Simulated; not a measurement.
Molecular dynamics of Li₁₆HC

input.yaml

```yaml
accuracy: low
crystal:
  lattice:
    - [6.98, 0.0, 0.0]
    - [0.0, 6.98, 0.0]
    - [0.0, 0.0, 20.235]
  atoms:
    - { symbol: Li, position: [0.25, 0.25, 0.0494193] }
    - { symbol: Li, position: [0.75, 0.25, 0.0494193] }
    - { symbol: Li, position: [0.25, 0.75, 0.0494193] }
    - { symbol: Li, position: [0.75, 0.75, 0.0494193] }
    - { symbol: Li, position: [0.0, 0.0, 0.135656] }
    - { symbol: Li, position: [0.5, 0.0, 0.135656] }
    - { symbol: Li, position: [0.0, 0.5, 0.135656] }
    - { symbol: Li, position: [0.5, 0.5, 0.135656] }
    - { symbol: Li, position: [0.25, 0.25, 0.2218928] }
    - { symbol: Li, position: [0.75, 0.25, 0.2218928] }
    - { symbol: Li, position: [0.25, 0.75, 0.2218928] }
    - { symbol: Li, position: [0.75, 0.75, 0.2218928] }
    - { symbol: Li, position: [0.0, 0.0, 0.3081295] }
    - { symbol: Li, position: [0.5, 0.0, 0.3081295] }
    - { symbol: Li, position: [0.0, 0.5, 0.3081295] }
    - { symbol: Li, position: [0.5, 0.5, 0.3081295] }
    - { symbol: C, position: [0.1633453, 0.3320597, 0.5007988] }
    - { symbol: H, position: [0.1624613, 0.3249511, 0.55516] }
basis:
  ecutwfc: 420.0
kpoints:
  mp_grid: { grid: [2, 2, 1] }
hamiltonian:
  xc: pbe
scf:
  occupations: { method: fermi_dirac, width: 0.15 }
  lower_state_search: "off"
md:
  timestep: 0.5
  n_steps: 140
  ensemble: nve
  initial_velocities: zero
  seed: 434645
  initial_site_velocities:
    - { site: 16, velocity: [0.0, 0.0, -0.047152] }
    - { site: 17, velocity: [0.0, 0.0, -0.047152] }
  constraints: [{ sites: [0, 1, 2, 3] }]
```

Command:

```bash
$ dft run input.yaml --threads 1 --pin off --max-ram 3072MiB --backend cpu --events-out ev --progress --plain --runs-dir out
```

It starts from an unrelaxed structure (largest force component 1.16 eV/Å).

Output, in part (step lines):

```
md step     0: t =     0.00 fs  T =   828.9 K  F+E_penalty+E_count = -3532.89779616 eV  E_kin = 1.499984 eV  conserved = -3531.39781235 eV  (40 SCF iters)
md step     1: t =     0.50 fs  T =   833.3 K  F+E_penalty+E_count = -3532.90578927 eV  E_kin = 1.507956 eV  conserved = -3531.39783307 eV  (7 SCF iters)
md step     2: t =     1.00 fs  T =   838.8 K  F+E_penalty+E_count = -3532.91576804 eV  E_kin = 1.517882 eV  conserved = -3531.39788626 eV  (9 SCF iters)
md step     3: t =     1.50 fs  T =   844.9 K  F+E_penalty+E_count = -3532.92690006 eV  E_kin = 1.528948 eV  conserved = -3531.39795244 eV  (7 SCF iters)
md step     4: t =     2.00 fs  T =   851.1 K  F+E_penalty+E_count = -3532.93813618 eV  E_kin = 1.540126 eV  conserved = -3531.39801003 eV  (7 SCF iters)
md step     5: t =     2.50 fs  T =   856.8 K  F+E_penalty+E_count = -3532.94855140 eV  E_kin = 1.550509 eV  conserved = -3531.39804277 eV  (5 SCF iters)
md step     6: t =     3.00 fs  T =   861.8 K  F+E_penalty+E_count = -3532.95760528 eV  E_kin = 1.559562 eV  conserved = -3531.39804374 eV  (4 SCF iters)
md step     7: t =     3.50 fs  T =   866.0 K  F+E_penalty+E_count = -3532.96525027 eV  E_kin = 1.567234 eV  conserved = -3531.39801602 eV  (3 SCF iters)
[... lines left out ...]
md step   140: t =    70.00 fs  T =  2199.4 K  F+E_penalty+E_count = -3535.37675615 eV  E_kin = 3.980192 eV  conserved = -3531.39656398 eV  (7 SCF iters)
```

The steps, from the saved trajectory:

```tsv
time (fs)	T (K)	potential energy less start (eV)	conserved less start (meV/atom)
0.0	829	0.000	0.00
2.0	851	-0.040	-0.01
4.0	870	-0.074	-0.01
6.0	887	-0.105	0.00
8.0	918	-0.162	-0.01
10.0	950	-0.219	-0.01
12.0	978	-0.271	0.00
14.0	1024	-0.354	-0.01
16.0	1070	-0.437	-0.01
18.0	1118	-0.523	0.00
20.0	1184	-0.643	-0.01
22.0	1257	-0.774	-0.01
24.0	1333	-0.912	0.00
26.0	1435	-1.096	-0.01
28.0	1545	-1.296	0.00
30.0	1668	-1.518	0.01
32.0	1819	-1.792	0.00
34.0	1982	-2.086	-0.01
36.0	2145	-2.382	-0.01
38.0	2303	-2.668	-0.05
40.0	2392	-2.829	-0.07
42.0	2367	-2.784	-0.08
44.0	2232	-2.540	-0.05
46.0	2094	-2.288	0.06
48.0	2173	-2.431	0.07
50.0	2495	-3.016	-0.04
52.0	2828	-3.620	-0.09
54.0	3046	-4.013	-0.07
56.0	3154	-4.208	-0.05
58.0	3179	-4.254	-0.04
60.0	3151	-4.202	-0.03
62.0	3085	-4.084	-0.05
64.0	2953	-3.844	-0.06
66.0	2733	-3.446	-0.07
68.0	2447	-2.930	-0.04
70.0	2199	-2.479	0.07
```

All steps were run. The conserved energy stayed within 0.09 meV per atom of its start (net change 0.069 meV per atom), so the integration is sound. A run of 0.07 ps of so small a system gives no equilibrium averages. Limits of this set-up: coarse k mesh, slab without dipole correction, odd electron count without spin, low accuracy level.

Mean squared displacements from the first frame to the last: Li 0.11 Å², C 18.69 Å², H 24.58 Å².

Last frame:

```xyz
18
Lattice="6.9800 0.0000 0.0000 0.0000 6.9800 0.0000 0.0000 0.0000 20.2350" Properties=species:S:1:pos:R:3
Li 1.745 1.745 1.000
Li 5.235 1.745 1.000
Li 1.745 5.235 1.000
Li 5.235 5.235 1.000
Li -0.019 -0.014 2.880
Li 3.524 -0.032 2.894
Li -0.018 3.509 2.859
Li 3.504 3.508 2.883
Li 1.698 1.789 4.385
Li 5.259 1.772 4.290
Li 1.718 5.217 4.283
Li 5.235 5.234 4.349
Li 0.222 0.578 6.561
Li 3.327 0.159 6.152
Li -0.520 4.038 6.163
Li 2.910 3.247 6.544
C 1.667 1.776 5.877
H 2.321 1.211 6.538
```

The run took 18 min on 1 thread of Arm Neoverse V1, with other jobs on the host, peak memory 1 GiB.
